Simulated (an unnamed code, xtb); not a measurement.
GFN2-xTB against B3LYP (VWN5)-D3(BJ) for PbCl4, multiplicity 1. Each level is taken at its own relaxed geometries (xtb for GFN2-xTB; the unnamed code for the rest; where no basis is named, def2-TZVP with def2 ECPs; DFT functionals carry a dispersion term only where D3 is named).

The structure compared is the lowest at B3LYP (VWN5)-D3(BJ) among those that both levels reach and that pass the checks made (modes over 15 cm⁻¹, clear bonding, no singlet with degenerate open orbitals and, where defined, T1 under 0.022 for singlets or 0.03 for open shells and <S²> within 0.1 of the pure value). Its geometry at B3LYP (VWN5)-D3(BJ):

```xyz
5

Pb     0.0000     0.0000     0.0000
Cl     1.9652     0.0000     1.3893
Cl     0.0000     1.9652    -1.3894
Cl    -1.9652     0.0000     1.3894
Cl     0.0000    -1.9652    -1.3894
```
Charge 0, spin multiplicity 1.

At GFN2-xTB another end (Cl2Pb + Cl2, closest contact Pb···Cl 2.98 Å; C1) lies 18.6 kcal/mol lower (xTB's electronic state there is unchecked); it is left out because it fails a check (borderline bonding).

| quantity | GFN2-xTB | B3LYP (VWN5)-D3(BJ) | GFN2-xTB − B3LYP (VWN5)-D3(BJ) |
|---|---|---|---|
| D4h saddle (square planar; mode on Cl atoms) above the Td minimum (kcal/mol) | 16.1 | 28.5 | -12.4 |
| mean Cl–Pb bond (Å) | 2.481 | 2.407 | +0.074 |
| highest mode (cm⁻¹) | 231 | 336 | -105 |
| harmonic zero-point energy (kcal/mol) | 1.69 | 2.51 | -0.82 |

Energy differences are electronic, without zero-point terms. The ab initio and DFT runs are restricted. Only some starts were tried; other isomers or loose complexes may lie lower. Modes are matched by rank, not by symmetry. 

B3LYP (VWN5)-D3(BJ) is itself an approximate functional, so these are differences between two approximations. Differences are taken before rounding.
Spin–orbit coupling is left out, which matters for heavy atoms.
Bonds are judged by distance (1.2 times the sum of covalent radii, 1.32 for bridging hydrogen, 1.5 where pieces are held stiffly; atoms across a flat four-ring of two O, N, S or halogen bridges, and doubly bridged s-block atoms, are not joined).
